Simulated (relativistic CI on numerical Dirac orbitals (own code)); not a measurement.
**What each ingredient does to the levels of Cf L**

Base calculation: Dirac-Coulomb-Breit CI, KLI orbitals optimised for each configuration, model QED (radiative potential, 1s self-energy scaled to tabulated hydrogen-like ionisation energies), unscaled Slater integrals.

Configurations in the expansion (outside the closed core [Ar] 3d10): 4s2 4p6 4d10 4f3, 4s2 4p6 4d9 4f4, 4s2 4p6 4d10 4f2 5s, 4s2 4p5 4d10 4f4, 4s2 4p6 4d10 4f2 5p, 4s2 4p6 4d10 4f 5s2, 4s2 4p4 4d10 4f5, 4s 4p6 4d10 4f4, 4s2 4p6 4d9 4f3 5s, 4s2 4p6 4d10 4f 5s 5p, 4s2 4p6 4d10 4f2 5d, 4s2 4p6 4d10 4f 5p2, 4s2 4p6 4d9 4f2 5s2, 4s2 4p6 4d10 4f 5s 5d, 4s2 4p6 4d10 4f2 5f, 4s2 4p6 4d9 4f3 5p, 4p6 4d10 4f5, 4s2 4p6 4d10 4f 5p 5d, 4s2 4p6 4d10 4f2 5g, 4s2 4p6 4d10 4f2 6s, 4s2 4p6 4d10 4f 5d2, 4s2 4p5 4d10 4f3 5s, 4s2 4p5 4d10 4f2 5s2, 4s2 4p6 4d10 4f2 6p, 4s2 4p6 4d10 4f2 6d, 4s2 4p6 4d10 4f2 6g, 4s 4p6 4d10 4f2 5s2, 4s2 4p6 4d10 4f2 7s, 4p6 4d10 4f4 5s. Levels of other configurations are missing.

Variants: (1) Breit term removed; (2) only the first 3 configurations. Shifts of the energy above 4s2 4p6 4d10 4f3 4I°_9/2, in cm⁻¹, for the lowest level and the first level of each name with at least 55 % of one term (blank where a level changes its place among those of its configuration and J or its character, or is not in the variant):

```
                    Level    Base    Δ(1)   Δ(2)
 4s2 4p6 4d10 4f3 4I°_9/2       0       0      0
4s2 4p6 4d10 4f3 4I°_11/2  152615   +6076   -420
 4s2 4p6 4d10 4f3 4F°_5/2  214162   +3018  +2069
 4s2 4p6 4d10 4f3 4G°_7/2  247658   +3054  +2683
 4s2 4p6 4d10 4f3 4D°_1/2  269246   +2726  +3072
4s2 4p6 4d10 4f3 4I°_13/2  334859  +12139   -255
4s2 4p6 4d10 4f3 2H°_11/2  379436  +11652  +1190
 4s2 4p6 4d10 4f3 2D°_5/2  410872   +8838  +1869
 4s2 4p6 4d10 4f3 2P°_1/2  429191   +7902  +2251
4s2 4p6 4d10 4f3 2I°_13/2  435080  +13953  +1000
4s2 4p6 4d10 4f3 2L°_17/2  442855  +17333  +1524
```

At this charge energies of transitions that change n are usually good to better than 1 %, and those within a shell (Δn = 0) to a few per cent.

Ionisation energy from the two ground configurations alone: base 2620.46 eV; Breit term removed 2621.46 eV. The NIST ASD value (theoretical) is 2580 eV.

LS names give the leading component of a level, which can be under half, so a name can repeat, a term be missing and a line seem to break the LS rules.

Time and hardware: 3 timed runs behind this took 1.4 to 21 s of wall time each, on one thread (processor not recorded).
